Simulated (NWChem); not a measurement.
System: C₃H₄O₃; SMILES CC1OC(=O)O1

Input file for NWChem:

```
start job
memory heap 200 mb stack 900 mb global 1100 mb
geometry units angstroms noautosym nocenter noautoz
  C     -0.496425     2.007112     0.000000
  C      0.453158     0.853965     0.000000
  O      0.203386    -0.124699     1.009757
  C     -0.011135    -1.010223     0.000000
  O     -0.283989    -2.154925     0.000000
  O      0.203386    -0.124699    -1.009757
  H     -0.328674     2.627106    -0.892304
  H     -1.534073     1.645889     0.000000
  H     -0.328674     2.627106     0.892304
  H      1.514172     1.153457     0.000000
end
basis spherical
  * library 6-31g*
end
dft
  xc b3lyp
  iterations 150
end
property
  shielding 8 1 2 3 4 5 7 8 10
end
task dft property
```

Excerpt of the output:

```
             Northwest Computational Chemistry Package (NWChem) 7.3.0
             --------------------------------------------------------

                             Geometry "geometry" -> ""
                             -------------------------

 Output coordinates in angstroms (scale by  1.889725989 to convert to a.u.)

  No.       Tag          Charge          X              Y              Z
 ---- ---------------- ---------- -------------- -------------- --------------
    1 C                    6.0000    -0.49642500     2.00711200     0.00000000
    2 C                    6.0000     0.45315800     0.85396500     0.00000000
    3 O                    8.0000     0.20338600    -0.12469900     1.00975700
    4 C                    6.0000    -0.01113500    -1.01022300     0.00000000
    5 O                    8.0000    -0.28398900    -2.15492500     0.00000000
    6 O                    8.0000     0.20338600    -0.12469900    -1.00975700
    7 H                    1.0000    -0.32867400     2.62710600    -0.89230400
    8 H                    1.0000    -1.53407300     1.64588900     0.00000000
    9 H                    1.0000    -0.32867400     2.62710600     0.89230400
   10 H                    1.0000     1.51417200     1.15345700     0.00000000

 Effective nuclear repulsion energy (a.u.)     243.8408003228

                              NWChem Property Module
                              ----------------------

  itol2e modified to match energy
  convergence criterion.

                                 NWChem DFT Module
                                 -----------------

 Summary of "ao basis" -> "ao basis" (spherical)
 ------------------------------------------------------------------------------
       Tag                 Description            Shells   Functions and Types
 ---------------- ------------------------------  ------  ---------------------
 C                           6-31g*                  6       14   3s2p1d
 O                           6-31g*                  6       14   3s2p1d
 H                           6-31g*                  2        2   2s

  itol2e modified to match energy
  convergence criterion.

[...]

          -----------------------------------------
          Chemical Shielding Tensors (GIAO, in ppm)
          -----------------------------------------

                                NWChem CPHF Module
                                ------------------

  scftype          =     RHF
  nclosed          =       23
  nopen            =        0
  variables        =     1587
  # of vectors     =        3
  tolerance        = 0.10D-03
  level shift      = 0.00D+00
  max iterations   =       50
  max subspace     =       30

 SCF residual:    2.8966909312957807E-005

Iterative solution of linear equations
  No. of variables     1587
  No. of equations        3
  Maximum subspace       30
        Iterations       50
       Convergence  1.0D-04

   iter   nsub   residual    time
   ----  ------  --------  ---------
     1      3    4.72D-01      29.6
     2      6    3.96D-02      32.0
     3      9    1.87D-03      34.3
     4     12    1.37D-04      36.6
     5     15    4.12D-06      39.0

      Atom:    1  C
        Diamagnetic
    249.6228     -5.8414     -0.0000
     -5.8414    256.6877      0.0000
     -0.0000      0.0000    247.2019

        Paramagnetic
    -74.3105     -6.3978     -0.0000
     -6.3978    -79.5193      0.0000
     -0.0000      0.0000    -89.5067

        Total Shielding Tensor
    175.3123    -12.2392     -0.0000
    -12.2392    177.1684      0.0000
     -0.0000      0.0000    157.6952

           isotropic =     170.0586
          anisotropy =      27.6841

          Principal Components and Axis System
                 1           2           3
              188.5147    163.9661    157.6952

      1        -0.6799      0.7334      0.0000
      2         0.7334      0.6799     -0.0000
      3         0.0000      0.0000      1.0000

      Atom:    2  C
        Diamagnetic
    234.8529     -2.1136     -0.0000
     -2.1136    251.2078      0.0000
     -0.0000      0.0000    242.8564

        Paramagnetic
   -131.3391    -18.0895      0.0000
    -18.0895   -169.8512      0.0000
      0.0000      0.0000   -126.9523

        Total Shielding Tensor
    103.5138    -20.2031      0.0000
    -20.2031     81.3566      0.0000
      0.0000      0.0000    115.9041

           isotropic =     100.2581
          anisotropy =      23.4689

          Principal Components and Axis System
                 1           2           3
              115.9041    115.4764     69.3939

      1         0.0000      0.8605      0.5095
      2        -0.0000     -0.5095      0.8605
      3         1.0000     -0.0000     -0.0000

      Atom:    3  O
        Diamagnetic
    376.4317      8.4382     -0.5029
      8.4382    407.5370     -1.2625
     -0.5029     -1.2625    395.6151

        Paramagnetic
   -283.2579     -5.6608     21.7023
     -5.6608   -316.9045     64.5220
     21.7023     64.5220   -240.4653

        Total Shielding Tensor
     93.1738      2.7774     21.1994
      2.7774     90.6326     63.2595
     21.1994     63.2595    155.1498

           isotropic =     112.9854
          anisotropy =     126.8799

          Principal Components and Axis System
                 1           2           3
              197.5720     91.3733     50.0108

      1         0.1847      0.9601      0.2100
      2         0.5039     -0.2760      0.8185
      3         0.8438     -0.0454     -0.5348

      Atom:    4  C
        Diamagnetic
    235.2772      7.8183      0.0000
      7.8183    268.5393     -0.0000
      0.0000     -0.0000    253.4655

[...]
```

Level: B3LYP/6-31G* (spherical d), GIAO. Structure relaxed at the PBE0/def2-SVP level. B3LYP is NWChem's, with the RPA form of VWN correlation. The output numbers the shielded atoms by their place in the input's list. The printed shielding anisotropy is the first printed principal value minus the mean of the other two.
